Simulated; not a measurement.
Consider the ligand exchange at a Ga–O bond: `[GaH2][O][SbH2]` + `O[Si](O)(O)O` → `O[Si](O)(O)[O][GaH2]` + `[OH][SbH2]`.

Isolated molecules relaxed with PBE0-D4/def2-TZVP; ΔE leaves out vibrations. CBS: MP2 limit from def2 TZ/QZ plus the TZ coupled-cluster correction, frozen cores. This one scheme is used for every species. Elements past krypton have def2 core potentials. For Ga, Sb outer-core shells are correlated without core-valence functions, which leaves a few kJ/mol of doubt a bond. Scalar relativity is left out up to krypton. Each species was taken in one conformer, which may not be the lowest. Close contacts that the SMILES don't draw, and that count in the energies: Ga···O 2.20 Å in `O[Si](O)(O)[O][GaH2]`.

| species | CCSD(T)/CBS(def2) energy (Eh) |
| --- | --- |
| `[GaH2][O][SbH2]` | -2241.53579 |
| `O[Si](O)(O)O` | -592.41321 |
| `O[Si](O)(O)[O][GaH2]` | -2516.97490 |
| `[OH][SbH2]` | -316.98030 |

**Question.** Work out ΔE.

**Answer.** ΔE = (-2516.97490) + (-316.98030) − (-2241.53579) − (-592.41321) = -0.00620 Eh = -0.17 eV.

Largest T1 diagnostic among the species: 0.016.

Leaving LDA and LC-ωPBE aside and taking each functional with its dispersion term where it has one, the values, not all of them listed here, spread over 0.13 eV, from r2SCAN0-D4 to BLYP-D4. LDA lies −0.10 eV from PBE without D4. In def2-TZVPP, CCSD(T) changes the Hartree–Fock value by −0.13 eV (the triples alone add −0.01 eV) and MP2 changes it by −0.11 eV.

Wall-clock times of runs on species here (5 to 11 atoms): BLYP-D4/def2-TZVPP single point (4 runs), 1 to 8 s each on 2 threads, plus one NVIDIA H100 GPU for one of the runs; PBE0-D4/def2-TZVP vibrational analysis (4 runs), 27 s to 4.1 min each on 2 threads, plus one NVIDIA H100 GPU for one of the runs. They ran on various AMD EPYC, Arm Neoverse and Intel Xeon processors (where recorded). Some hosts and some GPUs were shared, so the times are rough. The program was a development build.
